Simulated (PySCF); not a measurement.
A survey of 33S NMR shifts

[PySCF 2.14: PBE0/pcSseg-1 with gauge-including orbitals; coordinates at the GFN2-xTB level; in vacuum; one averaged value for each set of equivalent atoms; a single conformation; non-relativistic Hamiltonian]

Shieldings were converted by a linear fit to measured shifts: 33S: δ = 158.28 − 0.937σ (rms 33.3 ppm, 20 shifts vs sulfate, solution or neat liquid). A few per cent of atoms miss by over 2 rms, more outside the fitted compound classes.

**Question.** Give the 33S shifts of `CSc1cccc2snnc12`.

**Answer.** 
```
                                                          compound               environment  δ (ppm)
[CH3:1][S:2][c:3]1[cH:4][cH:5][cH:6][c:7]2[s:8][n:9][n:10][c:11]12  S8: aromatic ring sulfur      143
[CH3:1][S:2][c:3]1[cH:4][cH:5][cH:6][c:7]2[s:8][n:9][n:10][c:11]12        S2: sulfide sulfur     -273
```

**Question.** Match the shifts 152, 11, -320, -448 ppm to `CC#CC(=O)C[SiH2]SCC`, `CCC1=C(SC)[SiH2]C=CO1`, `CO[C@@H](C)[C@@H](C)S(=O)(=O)Cl`, `C=C([SiH2]OC(C)=S)C1CC1`.

**Answer.** 152: C=C([SiH2]OC(C)=S)C1CC1 (thione sulfur); 11: CO[C@@H](C)[C@@H](C)S(=O)(=O)Cl (sulfonyl sulfur); -320: CCC1=C(SC)[SiH2]C=CO1 (sulfide sulfur); -448: CC#CC(=O)C[SiH2]SCC (sulfur bonded to C, Si).

Cost: 5 timed runs behind this (PBE0/pcSseg-1 NMR shielding; inputs of 17 to 22 atoms) took 49 s to 3.1 min of wall time each (median 56 s), on one thread of various Arm Neoverse and Intel Xeon processors. The hosts were shared with other jobs, which can slow a run.
